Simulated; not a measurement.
**C3HF2NO: structure from calculated spectroscopic constants**

These gas-phase data were calculated for one isomer of C3HF2NO at r2SCAN-D4/def2-SVP (harmonic, unscaled wavenumbers; equilibrium rotational constants with average atomic masses):

```
rotational constants            : 3.717, 3.605, 1.83 GHz
all wavenumbers above 1500 cm⁻¹ : 3289, 1766, 1562
```

Candidates:

(1) `Fc1cnc(F)o1`, a singlet
(2) `Fc1coc(F)n1`, a singlet
(3) `Fc1ncoc1F`, a singlet

Task: Assign the data to one candidate and say why. Where the bands don't settle it, estimate the moments of inertia from typical bond lengths.

Result: Candidate (3). The rotational constants decide: (1) would give 7.178, 2.198, 1.683 GHz; (2) would give 7.612, 2.123, 1.66 GHz.

The same quantities for all candidates:

```
     rotational constants (GHz)  wavenumbers above 1500 cm⁻¹  E above the lowest, r2SCAN-D4/def2-SVP (kcal/mol)
(1)         7.178, 2.198, 1.683             3282, 1725, 1697                                                2.7
(2)          7.612, 2.123, 1.66             3323, 1698, 1675                                                0.0
(3)          3.717, 3.605, 1.83             3289, 1766, 1562                                                7.3
```

Harmonic stretches to hydrogen usually lie a few per cent above observed fundamentals. Programs: an electronic-structure code.

Cost: 6 timed runs behind this (inputs of 8 atoms) took 41 s to 4.9 min of wall time each (median 2 min), on 2 threads of Intel Xeon at 2.5 GHz (Skylake/Cascade Lake). Launch command: `dft run input.yaml --threads 2 --pin off --max-ram 5220MiB --events-out events.jsonl --progress --plain --runs-dir runs`. The hosts were shared, and the program was a development build.
